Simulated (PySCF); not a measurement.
Distances in Å between the heavy atoms of a computed structure (GFN2-xTB; lower triangle, same order across):
```
C1    0.00
C2    1.20  0.00
C3    2.64  1.45  0.00
C4    3.52  2.48  1.53  0.00
C5    4.89  3.75  2.44  1.52  0.00
S6    5.13  4.00  2.69  2.69  1.83  0.00
C7    3.49  2.46  1.53  2.43  2.67  1.83  0.00
```

Hydrogens: 1 on C1, 1 on C3, 2 on C4, 2 on C5, 2 on C7.

Neutral, closed shell.

(1) Read off the bonds between heavy atoms and their formal orders.

(2) Which species is it?

(3) Which rings does it hold (smallest set)?

(4) Describe the place of each heavy atom.

Results:

(1) C1–C2 (triple); C2–C3 (single); C3–C4 (single); C4–C5 (single); C5–S6 (single); S6–C7 (single); C3–C7 (single).

(2) `C#CC1CCSC1`, C6H8S. The mark at the stereocentre is left out: distances alone don't tell a structure from its mirror image. Among its features: alkyne and sulfide.

(3) C3–C4–C5–S6–C7 (5 members, 0.20 Å rms from planarity).

(4) C1: terminal alkyne carbon; C2: alkyne carbon; C3: propargylic carbon; C4: ring CH2 carbon; C5: sp3 carbon bound to sulfur; S6: sulfide sulfur; C7: sp3 carbon bound to sulfur.

Time and hardware: the PBE0/pcSseg-1 NMR shielding run behind this (15 atoms in its input) took 20 s on one thread (processor not recorded).
